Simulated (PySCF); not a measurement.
## Radial density of At⁺ (astatine, charge +1)

r2SCAN, [Xe] 4f14 5d10 6s1 6p5, 6s spin antiparallel (an excited configuration). Calculation: PySCF 2.14, in aug-cc-pwCVTZ-DK3; scalar relativity by spin-free X2C-1e.

```json
{"r (bohr)": "0.0145", "4πr²ρ (e/bohr)": "111.5", "4πr²(ρα − ρβ)": "0.0029"}
{"r (bohr)": "0.0244", "4πr²ρ (e/bohr)": "112.1", "4πr²(ρα − ρβ)": "0.0051"}
{"r (bohr)": "0.0411", "4πr²ρ (e/bohr)": "159.4", "4πr²(ρα − ρβ)": "-0.0133"}
{"r (bohr)": "0.0691", "4πr²ρ (e/bohr)": "135.8", "4πr²(ρα − ρβ)": "0.0047"}
{"r (bohr)": "0.116", "4πr²ρ (e/bohr)": "148.8", "4πr²(ρα − ρβ)": "-0.0179"}
{"r (bohr)": "0.196", "4πr²ρ (e/bohr)": "103.4", "4πr²(ρα − ρβ)": "-0.0018"}
{"r (bohr)": "0.329", "4πr²ρ (e/bohr)": "105.8", "4πr²(ρα − ρβ)": "-0.0097"}
{"r (bohr)": "0.553", "4πr²ρ (e/bohr)": "44.50", "4πr²(ρα − ρβ)": "-0.1079"}
{"r (bohr)": "0.931", "4πr²ρ (e/bohr)": "24.98", "4πr²(ρα − ρβ)": "0.0734"}
{"r (bohr)": "1.57", "4πr²ρ (e/bohr)": "7.193", "4πr²(ρα − ρβ)": "-0.4609"}
{"r (bohr)": "2.63", "4πr²ρ (e/bohr)": "2.569", "4πr²(ρα − ρβ)": "0.1955"}
{"r (bohr)": "4.43", "4πr²ρ (e/bohr)": "0.2125", "4πr²(ρα − ρβ)": "0.0468"}
{"r (bohr)": "7.45", "4πr²ρ (e/bohr)": "0.001063", "4πr²(ρα − ρβ)": "0.0003"}
```

Densities and radii are taken from the X2C orbitals without a picture-change correction, which distorts them close to the nucleus.

Spin-orbit coupling, absent here, splits the open shell strongly. With the s spin flipped the determinant is a mixture of two multiplicities, not a spectroscopic state.
